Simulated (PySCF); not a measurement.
C$_{2}$H$_{7}$ClSi$_{2}$ (SMILES [SiH3]/C=C/[SiH2]Cl), singlet, geometry from GFN2-xTB.

Input for PySCF:
```python
from pyscf import gto, scf, dft, solvent

mol = gto.M(
    atom='''
Si   -3.185382   -0.047333    0.232633
C    -1.390197   -0.583431    0.429858
C    -0.326069    0.198984    0.255766
Si    1.466985   -0.336272    0.453962
Cl    2.552061    0.558948   -1.000537
H    -3.233865    1.373725   -0.111834
H    -3.884557   -0.285715    1.498422
H    -3.804355   -0.847922   -0.826958
H    -1.218667   -1.618427    0.705965
H    -0.499382    1.233909   -0.022553
H     1.604743   -1.782378    0.298353
H     2.006212    0.101840    1.741654
''',
    basis='6-31g',
    charge=0,
    spin=0,
    verbose=4,
)

mf = dft.RKS(mol)
mf.xc = 'm062x'
mf = mf.PCM()
mf.with_solvent.method = 'IEF-PCM'
mf.with_solvent.eps = 32.613
mf.with_solvent.lebedev_order = 11
mf.kernel()
```

Problem. Predict the total energy from M062X/6-31G, IEF-PCM(methanol) (PySCF).

Solution. -1119.3437 Eh

Problem. What is the computed HOMO energy (M062X/6-31G, IEF-PCM(methanol))?

Solution. -9.11 eV

Problem. Give the dipole moment at the level M062X/6-31G, IEF-PCM(methanol).

Solution. 3.25 D

Problem. Predict the nuclear repulsion energy from M062X/6-31G, IEF-PCM(methanol).

Solution. 308.4734 Eh
